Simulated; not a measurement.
Np XIX, 75 electrons, occupied as [Xe] 4f14 5d7 (the NIST ground configuration). Method: Dirac Kohn-Sham, PBE, spin-unpolarised, spherical densities, finite nucleus; open shells fill j = l - 1/2 first; Fermi nuclear charge, rms radius 5.7436 fm; computed with a radial shooting solver on a logarithmic mesh with Libxc functionals.

Unscreened Slater integrals over Kohn-Sham orbitals (cm^-1). Large and small components are both included.

integral,value
"F0(5d5/2,5d5/2)",246090
"F2(5d5/2,5d5/2)",131450
"F4(5d5/2,5d5/2)",90596
"F0(5d5/2,5d3/2)",249050
"F2(5d5/2,5d3/2)",132830
"G2(5d5/2,5d3/2)",132410
"G4(5d5/2,5d3/2)",91266
"F0(5d5/2,5p3/2)",257380
"F2(5d5/2,5p3/2)",136820
"G1(5d5/2,5p3/2)",172530
"G3(5d5/2,5p3/2)",109850
"F0(5d5/2,5p1/2)",267240
"G3(5d5/2,5p1/2)",102120
"F0(5d3/2,5d3/2)",252180
"F2(5d3/2,5d3/2)",134540
"F0(5d3/2,5p3/2)",260940
"F2(5d3/2,5p3/2)",139320
"G1(5d3/2,5p3/2)",176720
"G3(5d3/2,5p3/2)",112640
"F0(5d3/2,5p1/2)",271440
"G1(5d3/2,5p1/2)",169310
"F0(5p3/2,5p3/2)",270990
"F2(5p3/2,5p3/2)",146570
"F0(5p3/2,5p1/2)",283210
"G2(5p3/2,5p1/2)",144570
"F0(5p1/2,5p1/2)",298360

The run behind this needed 0.17 s of wall time on one thread (processor not recorded).
